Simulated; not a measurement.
Reactions of C2H4BrCl (`CC(Cl)Br`).

Calculated with an electronic-structure code (gas phase, PBE0-D4/def2-TZVP geometries, no zero-point term in ΔE). CBS: MP2 limit from def2 TZ/QZ plus the TZ coupled-cluster correction, frozen cores. This one scheme is used for every species. DFT in def2-TZVPP. Elements past krypton have def2 core potentials. For Br, Hf outer-core shells are correlated without core-valence functions, which leaves a few kJ/mol of doubt a bond. Scalar relativity is left out up to krypton. One conformer a species, not always the lowest.

```csv
reaction,B2PLYP (eV),MP2/CBS(def2) (eV),ωB97M-V (eV),ωB97X-V (eV)
`CC(Cl)Br` + `C[NH][Hf]([Cl])([O]C)[N](C)C` → `C[O][Hf]([Cl])([N](C)C)[N](C)C` + `ClCBr`,0.40,0.44,0.40,0.38
`CC(Cl)Br` + H–F → `CC(F)Cl` + HBr,0.02,0.31,-0.01,-0.04
`CC(Cl)Br` + `N[SiH2]F` → `CN[SiH2]F` + `ClCBr`,0.55,0.67,0.57,0.54
`CC(Cl)Br` + H₂O → `OC(Cl)Br` + CH₄,0.23,0.43,0.24,0.23
`CC(Cl)Br` + H–F → `FC(Cl)Br` + CH₄,0.43,0.71,0.43,0.41
```

Problem. Give the CCSD(T)/CBS values in the same order. (Estimate.)

Solution. The program gave: 0.42, 0.16, 0.61, 0.37, 0.60 eV.

Largest T1 diagnostic: 0.014, for `C[NH][Hf]([Cl])([O]C)[N](C)C`.

Wall times of runs on species here: PBE0-D4/def2-TZVP vibrational analysis (11 runs), 0.8 s to 3.2 min each. They ran on 2 to 4 threads of AMD EPYC 7R13 or Arm Neoverse V2 (where recorded). Some shared hosts; development build.
